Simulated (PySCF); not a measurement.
# A series of derivatives of [GaH3-][n+]1ccccc1

Parent skeleton `[GaH3-:1][n+:2]1[cH:3][cH:4][cH:5][cH:6][cH:7]1`; one hydrogen on atom 5 is replaced by X. Hydrogens on one atom are averaged.

Rapidly exchanging positions averaged, no relativistic terms, one computed conformer, gas phase. Structure optimised with PBE0-D3(BJ)/def2-SVP; shieldings: GIAO PBE0/pcSseg-1; PySCF.

Scale: GaH4- for 71Ga (1710.18 ppm); 15N (265.67 ppm) vs NH3; 13C (184.41 ppm), 1H (31.27 ppm) against TMS (reference shieldings calculated alike).

Known members:
```json
{"X": "BMe2", "Ga1": "221.1", "N2": "310.7", "C3/C7": "154.8", "C4/C6": "134.7", "C5": "153.5", "H(Ga1)": "4.71", "H(C3)/H(C7)": "8.98", "H(C4)/H(C6)": "7.90"}
{"X": "vinyl", "Ga1": "220.3", "N2": "296.9", "C3/C7": "155.2", "C4/C6": "125.9", "C5": "150.8", "H(Ga1)": "4.67", "H(C3)/H(C7)": "8.79", "H(C4)/H(C6)": "7.38"}
{"X": "COCH3", "Ga1": "225.1", "N2": "312.5", "C3/C7": "156.2", "C4/C6": "127.8", "C5": "146.2", "H(Ga1)": "4.75", "H(C3)/H(C7)": "9.07", "H(C4)/H(C6)": "7.96"}
```

Four more derivatives gave (δ, ppm):
```
compound    Ga1     N2  C3/C7  C4/C6     C5  H(Ga1)  H(C3)/H(C7)  H(C4)/H(C6)
       1  229.5  311.5  156.1  126.6  148.3    4.80         9.10         7.75
       2  226.4  318.3  155.1  136.1  145.9    4.77         9.10         8.17
       3  219.5  289.3  154.8  128.8  159.8    4.66         8.69         7.17
       4  225.8  295.2  155.7  130.8  159.5    4.71         8.77         7.41
```

Q: Their substituents are BCl2, CF3, CH2SiH3, Cl. Which is which?

A: 1: X = CF3 (FC(F)(F)c1cc[n+]([GaH3-])cc1); 2: X = BCl2 (ClB(Cl)c1cc[n+]([GaH3-])cc1); 3: X = CH2SiH3 ([SiH3]Cc1cc[n+]([GaH3-])cc1); 4: X = Cl (Clc1cc[n+]([GaH3-])cc1).

Experimental scales use liquid or dissolved standards, which lie at an offset from isolated NH3 (liquid NH3: subtract about 20 ppm). Unscaled 15N shifts of sp2 nitrogen come out 20 to 40 ppm too high even then.

Run times: 7 timed runs behind this (PBE0/pcSseg-1 NMR shielding; inputs of 15 to 23 atoms) needed 31 s to 1.9 min of wall time each (median 59 s), on one thread of various Arm Neoverse processors. The hosts were shared with other jobs.
